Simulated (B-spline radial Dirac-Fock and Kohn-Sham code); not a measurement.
L3 emission of At⁷⁺

System: astatine as At⁷⁺, 1s2 2s2 2p6 3s2 3p6 3d10 4s2 4p6 4d10 4f14 5s2 5p6 5d10.

Calculated with a B-spline atomic structure program, using one-electron (LDA, Dirac) transition rates at Dirac-Fock energies.

```
        line  multipole  energy (eV)  rate (s⁻¹)  share (%)
  Lℓ (L3-M1)         E1       9887.9    1.54e+14       4.13
       L3-M2         E2      10206.5    1.87e+12     0.0501
       L3-M3         E2      10791.6    1.69e+12     0.0452
 Lα2 (L3-M4)         E1      11304.1    2.93e+14       7.85
 Lα1 (L3-M5)         E1      11425.2    2.58e+15       69.1
 Lβ6 (L3-N1)         E1      13162.6    3.88e+13       1.04
Lβ15 (L3-N4)         E1      13676.7    5.56e+13       1.49
 Lβ2 (L3-N5)         E1      13704.2    5.05e+14       13.5
       L3-N7         E2      14008.6    2.97e+12     0.0795
 Lβ7 (L3-O1)         E1      14011.3    9.05e+12      0.243
       L3-O4         E1      14171.0    8.90e+12      0.238
 Lβ5 (L3-O5)         E1      14175.1    8.09e+13       2.17
```

The listed lines hold 100.0 % of the radiative rate. The radiative width is 2.46 eV in the length form and 2.49 eV in the velocity form; the two differ because the transition energies are not eigenvalue differences of the potential that gave the orbitals.
